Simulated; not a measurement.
Coulomb parameter of the 5f shell of the nobelium ion No2+ in the model configuration [Rn] 5f12 7p2, as a second difference U = [E(n + 0.5) + E(n - 0.5) - 2 E(n)] / (0.5)^2 with all orbitals relaxed. "Bare": the charge of the atom changes with n. "Screened": the 7p shell takes up the change at fixed total charge, which measures U(5f,5f) + U(7p,7p) - 2 U(5f,7p). All-electron calculation, scalar-relativistic Kohn-Sham, PBE, spin-unpolarised, spherical densities, finite nucleus; Fermi nuclear charge, rms radius 5.9 fm (estimated from 0.836 A^(1/3) + 0.57 fm). Program: a radial shooting solver on a logarithmic mesh with Libxc functionals.

case               configuration  E - E(n) (eV)
start              [Rn] 5f12 7p2          0.000
bare +0.5        [Rn] 5f12.5 7p2        -17.048
bare -0.5        [Rn] 5f11.5 7p2         21.065
screened +0.5  [Rn] 5f12.5 7p1.5        -11.005
screened -0.5  [Rn] 5f11.5 7p2.5         12.787

U(bare) = 16.068 eV, U(screened by 7p) = 7.128 eV, against the Slater integral F0(5f,5f) = 25.295 eV with frozen orbitals.

Timing: 5 timed runs behind this took 0.17 to 0.18 s of wall time each (median 0.17 s), on one thread (processor not recorded).
